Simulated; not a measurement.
Born–Oppenheimer molecular dynamics of BF₂H₃O (7 atoms, charge 0, multiplicity 1). It starts at the highest image of a converged band. Of that band: Neighbouring images differ by up to 1.7 eV, so the band resolves the path poorly. A vibrational analysis at the climbing image gives one clearly imaginary mode, 1603i cm⁻¹: a first-order saddle point.

Level of theory: RKS CAM-B3LYP-D4/def2-mTZVP.

```
ensemble                      : NVE (velocity Verlet)
time step                     : 0.5 fs
steps asked                   : 200
starting velocities drawn for : 100 K
seed                          : 9459
```

First frame:

```xyz
7
Properties=species:S:1:pos:R:3
B 0.010 0.233 0.120
O 0.011 -0.097 1.612
H -0.866 -0.391 1.905
F 1.129 -0.145 -0.504
F -1.174 -0.031 -0.466
H 0.087 1.600 0.369
H 0.015 1.112 1.289
```

(1) What does the run give?

(2) What happens to the structure?

(3) How do temperature and energy run in time?

Results:

(1) The run went to its last step.

```json
{"steps done": "200", "time covered": "100 fs", "mean temperature over the second half": "2884 K", "spread of the potential energy over the second half": "22.5 meV per atom", "mean potential energy of the second half above the start": "-257.0 meV per atom"}
```

The conserved energy stayed within 0.3 meV per atom of its start (net change -0.091 meV per atom), so the integration is sound. The kinetic energy rose, since the run started high on the potential surface and went downhill. It ends in pieces (BF2HO + H2), so much of that is their flight and rotation, not heat. A run of 0.1 ps of so small a system gives no equilibrium averages. The orbitals stay closed-shell, which can raise the energy where a bond breaks towards radicals; this wasn't checked here.

(2) Between its relaxed ends the band would form B1–H6, O2–H7 and break H6–H7. These pairs go: B1–H6 1.39 → 11.10 Å, O2–H7 1.25 → 12.73 Å, H6–H7 1.04 → 0.77 Å. In the last frame they stand as before the step (other bonds may differ from the relaxed reactants and products). It ends as BF2HO + H2. Pairs count as bonded within 1.25 times the sum of covalent radii (0.12 Å more for H–H). Another seed would give other details.

(3) 
```
time (fs)  T (K)  potential energy less start (eV)  conserved less start (meV/atom)
      0.0    100                             0.000                             0.00
      5.0     59                             0.027                             0.06
     10.0    362                            -0.168                             0.14
     15.0   1685                            -1.025                            -0.07
     20.0   3003                            -1.878                            -0.25
     25.0   3179                            -1.989                             0.07
     30.0   3044                            -1.903                            -0.07
     35.0   2523                            -1.567                            -0.12
     40.0   2652                            -1.649                             0.07
     45.0   2962                            -1.849                             0.09
     50.0   3217                            -2.016                            -0.17
     55.0   2793                            -1.740                             0.04
     60.0   2505                            -1.553                             0.12
     65.0   2796                            -1.744                            -0.16
     70.0   3047                            -1.905                             0.02
     75.0   3174                            -1.986                             0.08
     80.0   2574                            -1.599                             0.02
     85.0   2672                            -1.662                            -0.02
     90.0   2875                            -1.792                             0.13
     95.0   3180                            -1.991                            -0.11
    100.0   3014                            -1.884                            -0.09
```

Run time: 6.8 min on 2 threads of Intel(R) Xeon(R) Platinum 8259CL CPU @ 2.50GHz (Skylake/Cascade Lake) (shared host), peak memory 0.22 GiB.
